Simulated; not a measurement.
# Molecular dynamics of C$_{2}$H$_{7}$NOSSn

input.yaml

```yaml
crystal:
  periodic: [false, false, false]
  atoms:
    - { symbol: C, position_ang: [-1.787652, 1.280099, -0.545356] }
    - { symbol: "N", position_ang: [-0.752996, 1.217018, 0.451619] }
    - { symbol: C, position_ang: [0.046981, 0.245191, 0.562647] }
    - { symbol: S, position_ang: [1.539809, 0.391899, 1.660645] }
    - { symbol: O, position_ang: [-0.15369, -0.875278, -0.056533] }
    - { symbol: Sn, position_ang: [1.512963, -1.966709, -0.57962] }
    - { symbol: H, position_ang: [-1.617197, 2.319891, -0.975735] }
    - { symbol: H, position_ang: [-1.817553, 0.481701, -1.30767] }
    - { symbol: H, position_ang: [-2.644742, 1.642171, 0.038617] }
    - { symbol: H, position_ang: [1.817002, 1.532574, 0.979335] }
    - { symbol: H, position_ang: [0.695899, -2.973055, -1.978096] }
    - { symbol: H, position_ang: [2.585917, -0.964808, -1.762817] }
    - { symbol: H, position_ang: [2.113492, -2.635973, 0.856649] }
basis:
  gaussian: { orbitals: def2-SVP }
hamiltonian:
  xc: pbe
md:
  timestep: 0.5
  n_steps: 100
  ensemble: nve
  temperature: 300.0
  initial_velocities: maxwell_boltzmann
  seed: 975623
scf:
  lower_state_search: "off"
```

Command:

```bash
$ dft run input.yaml --threads 2 --pin off --max-ram 3072MiB --backend cpu --events-out ev --progress --plain --runs-dir out
```

It goes on from the last frame of an earlier run, with new velocities.

Output, in part (one step line in 2, the closing report, with atoms numbered from 0):

```
md step     0: t =     0.00 fs  T =   300.0 K  F+E_penalty+E_count = -22370.82308994 eV  E_kin = 0.426558 eV  conserved = -22370.39653194 eV  (21 SCF iters)
md step     2: t =     1.00 fs  T =   224.9 K  F+E_penalty+E_count = -22370.71550032 eV  E_kin = 0.319829 eV  conserved = -22370.39567117 eV  (24 SCF iters)
md step     4: t =     2.00 fs  T =   211.8 K  F+E_penalty+E_count = -22370.69636666 eV  E_kin = 0.301127 eV  conserved = -22370.39524014 eV  (24 SCF iters)
md step     6: t =     3.00 fs  T =   278.1 K  F+E_penalty+E_count = -22370.79108077 eV  E_kin = 0.395430 eV  conserved = -22370.39565035 eV  (24 SCF iters)
md step     8: t =     4.00 fs  T =   406.5 K  F+E_penalty+E_count = -22370.97471478 eV  E_kin = 0.577925 eV  conserved = -22370.39678944 eV  (24 SCF iters)
md step    10: t =     5.00 fs  T =   549.3 K  F+E_penalty+E_count = -22371.17915670 eV  E_kin = 0.781031 eV  conserved = -22370.39812580 eV  (24 SCF iters)
md step    12: t =     6.00 fs  T =   652.1 K  F+E_penalty+E_count = -22371.32623283 eV  E_kin = 0.927264 eV  conserved = -22370.39896837 eV  (23 SCF iters)
md step    14: t =     7.00 fs  T =   682.4 K  F+E_penalty+E_count = -22371.36918100 eV  E_kin = 0.970276 eV  conserved = -22370.39890525 eV  (23 SCF iters)
md step    16: t =     8.00 fs  T =   645.2 K  F+E_penalty+E_count = -22371.31554036 eV  E_kin = 0.917388 eV  conserved = -22370.39815214 eV  (23 SCF iters)
md step    18: t =     9.00 fs  T =   575.1 K  F+E_penalty+E_count = -22371.21479134 eV  E_kin = 0.817651 eV  conserved = -22370.39714018 eV  (24 SCF iters)
md step    20: t =    10.00 fs  T =   516.5 K  F+E_penalty+E_count = -22371.13075808 eV  E_kin = 0.734385 eV  conserved = -22370.39637271 eV  (24 SCF iters)
md step    22: t =    11.00 fs  T =   501.1 K  F+E_penalty+E_count = -22371.10895993 eV  E_kin = 0.712524 eV  conserved = -22370.39643571 eV  (24 SCF iters)
md step    24: t =    12.00 fs  T =   526.7 K  F+E_penalty+E_count = -22371.14600968 eV  E_kin = 0.748898 eV  conserved = -22370.39711142 eV  (24 SCF iters)
md step    26: t =    13.00 fs  T =   565.8 K  F+E_penalty+E_count = -22371.20207107 eV  E_kin = 0.804444 eV  conserved = -22370.39762709 eV  (24 SCF iters)
md step    28: t =    14.00 fs  T =   593.7 K  F+E_penalty+E_count = -22371.24203599 eV  E_kin = 0.844208 eV  conserved = -22370.39782799 eV  (24 SCF iters)
md step    30: t =    15.00 fs  T =   597.2 K  F+E_penalty+E_count = -22371.24713064 eV  E_kin = 0.849144 eV  conserved = -22370.39798714 eV  (24 SCF iters)
md step    32: t =    16.00 fs  T =   567.2 K  F+E_penalty+E_count = -22371.20439690 eV  E_kin = 0.806451 eV  conserved = -22370.39794581 eV  (24 SCF iters)
md step    34: t =    17.00 fs  T =   506.1 K  F+E_penalty+E_count = -22371.11695618 eV  E_kin = 0.719655 eV  conserved = -22370.39730106 eV  (24 SCF iters)
md step    36: t =    18.00 fs  T =   441.3 K  F+E_penalty+E_count = -22371.02381086 eV  E_kin = 0.627441 eV  conserved = -22370.39636970 eV  (24 SCF iters)
md step    38: t =    19.00 fs  T =   409.3 K  F+E_penalty+E_count = -22370.97815958 eV  E_kin = 0.581965 eV  conserved = -22370.39619475 eV  (24 SCF iters)
md step    40: t =    20.00 fs  T =   417.8 K  F+E_penalty+E_count = -22370.99092900 eV  E_kin = 0.594096 eV  conserved = -22370.39683288 eV  (24 SCF iters)
md step    42: t =    21.00 fs  T =   443.5 K  F+E_penalty+E_count = -22371.02788220 eV  E_kin = 0.630644 eV  conserved = -22370.39723833 eV  (24 SCF iters)
md step    44: t =    22.00 fs  T =   469.6 K  F+E_penalty+E_count = -22371.06485152 eV  E_kin = 0.667751 eV  conserved = -22370.39710029 eV  (24 SCF iters)
md step    46: t =    23.00 fs  T =   500.0 K  F+E_penalty+E_count = -22371.10794631 eV  E_kin = 0.710969 eV  conserved = -22370.39697760 eV  (23 SCF iters)
md step    48: t =    24.00 fs  T =   539.6 K  F+E_penalty+E_count = -22371.16457481 eV  E_kin = 0.767268 eV  conserved = -22370.39730721 eV  (23 SCF iters)
md step    50: t =    25.00 fs  T =   576.5 K  F+E_penalty+E_count = -22371.21773683 eV  E_kin = 0.819762 eV  conserved = -22370.39797519 eV  (23 SCF iters)
md step    52: t =    26.00 fs  T =   586.1 K  F+E_penalty+E_count = -22371.23185551 eV  E_kin = 0.833387 eV  conserved = -22370.39846890 eV  (23 SCF iters)
md step    54: t =    27.00 fs  T =   552.2 K  F+E_penalty+E_count = -22371.18333088 eV  E_kin = 0.785103 eV  conserved = -22370.39822742 eV  (24 SCF iters)
md step    56: t =    28.00 fs  T =   490.0 K  F+E_penalty+E_count = -22371.09373454 eV  E_kin = 0.696651 eV  conserved = -22370.39708398 eV  (24 SCF iters)
md step    58: t =    29.00 fs  T =   450.6 K  F+E_penalty+E_count = -22371.03651784 eV  E_kin = 0.640703 eV  conserved = -22370.39581501 eV  (24 SCF iters)
md step    60: t =    30.00 fs  T =   485.2 K  F+E_penalty+E_count = -22371.08590876 eV  E_kin = 0.689875 eV  conserved = -22370.39603358 eV  (24 SCF iters)
md step    62: t =    31.00 fs  T =   582.6 K  F+E_penalty+E_count = -22371.22630146 eV  E_kin = 0.828380 eV  conserved = -22370.39792115 eV  (24 SCF iters)
md step    64: t =    32.00 fs  T =   665.6 K  F+E_penalty+E_count = -22371.34577106 eV  E_kin = 0.946371 eV  conserved = -22370.39940002 eV  (24 SCF iters)
md step    66: t =    33.00 fs  T =   668.6 K  F+E_penalty+E_count = -22371.34986656 eV  E_kin = 0.950645 eV  conserved = -22370.39922111 eV  (23 SCF iters)
md step    68: t =    34.00 fs  T =   592.1 K  F+E_penalty+E_count = -22371.23973550 eV  E_kin = 0.841842 eV  conserved = -22370.39789348 eV  (24 SCF iters)
md step    70: t =    35.00 fs  T =   487.6 K  F+E_penalty+E_count = -22371.08975968 eV  E_kin = 0.693291 eV  conserved = -22370.39646901 eV  (24 SCF iters)
md step    72: t =    36.00 fs  T =   413.4 K  F+E_penalty+E_count = -22370.98366186 eV  E_kin = 0.587797 eV  conserved = -22370.39586496 eV  (24 SCF iters)
md step    74: t =    37.00 fs  T =   394.9 K  F+E_penalty+E_count = -22370.95777750 eV  E_kin = 0.561482 eV  conserved = -22370.39629519 eV  (24 SCF iters)
md step    76: t =    38.00 fs  T =   415.5 K  F+E_penalty+E_count = -22370.98784422 eV  E_kin = 0.590778 eV  conserved = -22370.39706597 eV  (24 SCF iters)
md step    78: t =    39.00 fs  T =   444.8 K  F+E_penalty+E_count = -22371.02964183 eV  E_kin = 0.632415 eV  conserved = -22370.39722718 eV  (24 SCF iters)
md step    80: t =    40.00 fs  T =   476.4 K  F+E_penalty+E_count = -22371.07406481 eV  E_kin = 0.677431 eV  conserved = -22370.39663407 eV  (24 SCF iters)
md step    82: t =    41.00 fs  T =   531.9 K  F+E_penalty+E_count = -22371.15278111 eV  E_kin = 0.756316 eV  conserved = -22370.39646517 eV  (24 SCF iters)
md step    84: t =    42.00 fs  T =   615.7 K  F+E_penalty+E_count = -22371.27296875 eV  E_kin = 0.875442 eV  conserved = -22370.39752637 eV  (24 SCF iters)
md step    86: t =    43.00 fs  T =   686.5 K  F+E_penalty+E_count = -22371.37496735 eV  E_kin = 0.976150 eV  conserved = -22370.39881701 eV  (24 SCF iters)
md step    88: t =    44.00 fs  T =   693.0 K  F+E_penalty+E_count = -22371.38464665 eV  E_kin = 0.985395 eV  conserved = -22370.39925135 eV  (24 SCF iters)
md step    90: t =    45.00 fs  T =   618.6 K  F+E_penalty+E_count = -22371.27818307 eV  E_kin = 0.879597 eV  conserved = -22370.39858634 eV  (24 SCF iters)
md step    92: t =    46.00 fs  T =   494.7 K  F+E_penalty+E_count = -22371.10046306 eV  E_kin = 0.703418 eV  conserved = -22370.39704537 eV  (24 SCF iters)
md step    94: t =    47.00 fs  T =   388.5 K  F+E_penalty+E_count = -22370.94797646 eV  E_kin = 0.552451 eV  conserved = -22370.39552596 eV  (22 SCF iters)
md step    96: t =    48.00 fs  T =   362.6 K  F+E_penalty+E_count = -22370.91090838 eV  E_kin = 0.515501 eV  conserved = -22370.39540769 eV  (24 SCF iters)
md step    98: t =    49.00 fs  T =   420.4 K  F+E_penalty+E_count = -22370.99476381 eV  E_kin = 0.597795 eV  conserved = -22370.39696927 eV  (24 SCF iters)
md step   100: t =    50.00 fs  T =   499.6 K  F+E_penalty+E_count = -22371.10885377 eV  E_kin = 0.710320 eV  conserved = -22370.39853352 eV  (24 SCF iters)
Total energy: -22371.10890071 eV, -822.1230884188 hartree
Atom 0 at    -1.912883     1.265867    -0.451980 Å, force     1.862485    -0.343111     0.992779 eV/Å
Atom 1 at    -0.683075     1.424304     0.409933 Å, force    -2.009456     1.563603     0.525000 eV/Å
Atom 2 at    -0.003364     0.380826     0.542668 Å, force     0.853131    -0.587661    -0.364201 eV/Å
Atom 3 at     1.509962     0.281890     1.555154 Å, force    -0.021533    -0.539561     0.278912 eV/Å
Atom 4 at    -0.210107    -0.771881    -0.083945 Å, force     0.834224    -1.021123    -0.086036 eV/Å
Atom 5 at     1.541995    -1.980188    -0.562649 Å, force    -0.229002     0.842806     1.093248 eV/Å
Atom 6 at    -2.355766     2.217861    -0.752325 Å, force     0.324929     0.552709    -0.374607 eV/Å
Atom 7 at    -1.455313     0.632898    -1.229662 Å, force    -1.190654    -0.078598    -0.927617 eV/Å
Atom 8 at    -2.724866     0.756397     0.101609 Å, force     0.124217    -0.430937     0.013715 eV/Å
Atom 9 at     1.807672     1.579912     1.671800 Å, force     0.050597     0.705081    -0.076500 eV/Å
Atom 10 at     0.726598    -2.627495    -1.818819 Å, force    -0.950411    -1.151795    -0.865365 eV/Å
Atom 11 at     2.724708    -1.223388    -1.544762 Å, force     0.430905     0.375968     0.315470 eV/Å
Atom 12 at     1.956052    -2.815516     0.918789 Å, force    -0.079432     0.112618    -0.524798 eV/Å
Dipole moment:     0.423673    -0.391893    -0.160848 e Å
```

All steps were run. The conserved energy stayed within 0.23 meV per atom of its start (net change -0.15 meV per atom), so the integration is sound. The kinetic energy rose, since the run started high on the potential surface and went downhill. A run of 0.05 ps of so small a system gives no equilibrium averages.

The same pairs are bonded in the first frame and the last. Pairs count as bonded within 1.25 times the sum of covalent radii (0.12 Å more for H–H).

Last frame:

```xyz
13
Properties=species:S:1:pos:R:3
C -1.913 1.266 -0.452
N -0.683 1.424 0.410
C -0.003 0.381 0.543
S 1.510 0.282 1.555
O -0.210 -0.772 -0.084
Sn 1.542 -1.980 -0.563
H -2.356 2.218 -0.752
H -1.455 0.633 -1.230
H -2.725 0.756 0.102
H 1.808 1.580 1.672
H 0.727 -2.627 -1.819
H 2.725 -1.223 -1.545
H 1.956 -2.816 0.919
```

The run took 6.1 min on 2 threads of Arm Neoverse N1, on a shared host, peak memory 0.18 GiB.
